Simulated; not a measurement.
Lr47+, configuration [Kr] 4d10 4f10. Calculated with a radial shooting solver on a logarithmic mesh with Libxc functionals: non-relativistic Kohn-Sham, LDA (Slater exchange, Perdew-Wang correlation), spin-unpolarised, spherical densities, point nucleus; relativity is left out, which matters for an element this heavy.

Unscreened Slater integrals over Kohn-Sham orbitals (cm^-1).

\begin{tabular}{lr}
integral & value \\ \hline
F0(4f,4f) & 747250 \\
F2(4f,4f) & 399760 \\
F4(4f,4f) & 261890 \\
F6(4f,4f) & 191940 \\
F0(4f,4d) & 702720 \\
F2(4f,4d) & 348940 \\
F4(4f,4d) & 225760 \\
G1(4f,4d) & 349360 \\
G3(4f,4d) & 243160 \\
G5(4f,4d) & 179280 \\
F0(4f,4p) & 686990 \\
F2(4f,4p) & 339750 \\
G2(4f,4p) & 251660 \\
G4(4f,4p) & 188120 \\
F0(4f,4s) & 681900 \\
G3(4f,4s) & 207970 \\
F0(4d,4d) & 677110 \\
F2(4d,4d) & 346770 \\
F4(4d,4d) & 235980 \\
F0(4d,4p) & 663340 \\
F2(4d,4p) & 340480 \\
G1(4d,4p) & 412720 \\
G3(4d,4p) & 266950 \\
F0(4d,4s) & 658560 \\
G2(4d,4s) & 313290 \\
F0(4p,4p) & 652680 \\
F2(4p,4p) & 341980 \\
F0(4p,4s) & 648290 \\
G1(4p,4s) & 437050 \\
F0(4s,4s) & 644430 \\
\end{tabular}

Derived for the open shells (J is the average intra-shell exchange parameter used in DFT+U). 4f: F4/F2 = 0.655, F6/F2 = 0.480, J = (286 F2 + 195 F4 + 250 F6)/6435 = 33160 cm^-1.

Cost: the run behind this took 0.08 s on one thread (processor not recorded).
